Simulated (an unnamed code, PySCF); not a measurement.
Reaction R1 → P1, each structure at its B3LYP-D3(BJ)/def2-TZVP stationary point, reached from a drawn start; harmonic modes at that level show minima.
P1, CH4O2 (SMILES OCO) (charge 0, multiplicity 1):
```
atom    x (Å)    y (Å)    z (Å)
----  -------  -------  -------
O     -1.0448   0.5587   0.3164
C     -0.0886  -0.4028  -0.0564
O      1.1985   0.1405  -0.2184
H     -1.1009   1.2165  -0.3875
H     -0.3268  -0.8640  -1.0180
H     -0.1172  -1.1557   0.7352
H      1.4797   0.5069   0.6289
```
R1, CH4O2 (SMILES C=O.O) (charge 0, multiplicity 1, Z-matrix in Å and degrees):
```
C
O 1 1.2019
H 1 1.1046 2 122.20
H 1 1.1058 3 115.79 2 179.65
O 1 2.8229 3 82.39 4 90.75
H 5 0.9628 1 132.74 3 -147.44
H 5 0.9643 6 105.51 1 80.37
```

P less R. No zero-point or thermal terms. One arrangement of each flexible species, with no search for the lowest. No counterpoise correction.

Frozen-core correlation throughout. CBS(a, b) extrapolates the correlation energy as X⁻³ and adds the Hartree–Fock energy of set b.

The values were computed with the unnamed code (Gaussian orbitals); PySCF for the D3/D4 terms. Each number belongs to the level named beside it.

PBE/def2-TZVPPD gives -12.45 kcal/mol for the reaction energy.

Q: Where do these levels fall relative to PBE: PBE-D3(BJ)/def2-TZVPPD, r2SCAN/def2-TZVPPD, PBE0/def2-TZVPPD, wB97M-V/def2-TZVPPD, B2PLYP/def2-TZVPPD, MP2/CBS(aug-cc-pVTZ, aug-cc-pVQZ), CCSD(T)/CBS(aug-cc-pVTZ, aug-cc-pVQZ).

A: PBE-D3(BJ)/def2-TZVPPD -0.15; r2SCAN/def2-TZVPPD -1.02; PBE0/def2-TZVPPD -2.49; wB97M-V/def2-TZVPPD 0.12; B2PLYP/def2-TZVPPD 2.35; MP2/CBS(aug-cc-pVTZ, aug-cc-pVQZ) 0.97; CCSD(T)/CBS(aug-cc-pVTZ, aug-cc-pVQZ) 0.99 kcal/mol. 4 of 7 lie above PBE; the widest gap is to PBE0/def2-TZVPPD.

The unnamed code is a quantum-chemistry and plane-wave program.
